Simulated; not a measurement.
Saddle point of CH5AlClNO, singlet (CH₅AlClNO ([CH3][NH][Al]([OH])[Cl]) → CH₅N ([CH3][NH2]) + AlClO (still joined by a long Al–N bond); bonds formed: N2–H5; bonds broken: O4–H5; bonds weakened to dative contacts: Al1–N2), PBE0-D4/def2-TZVP structure:

Al1  (-1.060, 1.095, 0.735)
N2  (0.360, 0.324, -0.297)
C3  (0.697, -1.097, -0.273)
O4  (-1.872, 1.231, -0.685)
H5  (-0.607, 0.645, -0.961)
Cl6  (-1.006, 1.341, 2.798)
H7  (1.173, 0.891, -0.507)
H8  (-0.222, -1.681, -0.187)
H9  (1.341, -1.349, 0.573)
H10  (1.196, -1.401, -1.196)
(Å)

Energies are electronic, without zero-point energy. Barriers and step energies count from the start structure reached by relaxing down the imaginary mode; all methods use the PBE0-D4 structures, on which another method's saddle can fall below an end. Program: an electronic-structure code. Basis: def2-TZVPP, with def2-QZVPP for the basis limit. Cores are frozen in the correlated methods. B3LYP uses VWN-RPA correlation. Extrapolation: Hartree–Fock as exp(−7.88 √X), correlation as X^−2.97.

```
      method  barrier (eV)  step energy (eV)
       SPW92         1.766             1.666
      PBE-D4         1.895             1.598
     BLYP-D4         2.000             1.582
   r2SCAN-D4             ?             1.772
      B97M-V         2.277             1.822
     PBE0-D4         2.163             1.832
    B3LYP-D4         2.210             1.782
  r2SCAN0-D4             ?             1.933
    BHLYP-D4             ?             2.016
CAM-B3LYP-D4         2.282             1.881
     wB97X-V         2.289             1.879
     wB97M-V         2.266             1.853
      B2PLYP         2.199             1.757
    PBE-QIDH         2.265             1.886
  RPA on PBE         2.190             1.714
          HF         2.952             2.276
         MP2         2.171             1.749
        CCSD         2.403             1.922
     CCSD(T)         2.264             1.815
```

(1) Fill in the withheld barriers. (Judge from chemistry; the value comes from the calculation.)

T1 diagnostic: at most 0.019.

Results:

(1) By the calculation: r2SCAN-D4 2.104; r2SCAN0-D4 2.288; BHLYP-D4 2.502 eV. Each is the energy of the saddle less that of the start structure, by the same method.

For comparison, the barrier by CCSD(T) at an estimated basis limit (MP2 extrapolated from triple and quadruple zeta, plus CCSD(T) − MP2 in triple zeta) is 2.279 eV.

Labels in which every atom is bracketed show which atoms are joined, not bond orders.

For scale, one of the runs: CCSD(T)/def2-TZVPP, 247 basis functions, launched by `dft run in.yaml --threads 4 --pin off --events-out ev --progress --plain --max-ram 9574MiB`. The run took 4.3 min on 4 CPU threads of an AMD EPYC (shared host), with 5 GiB of host memory at its peak.
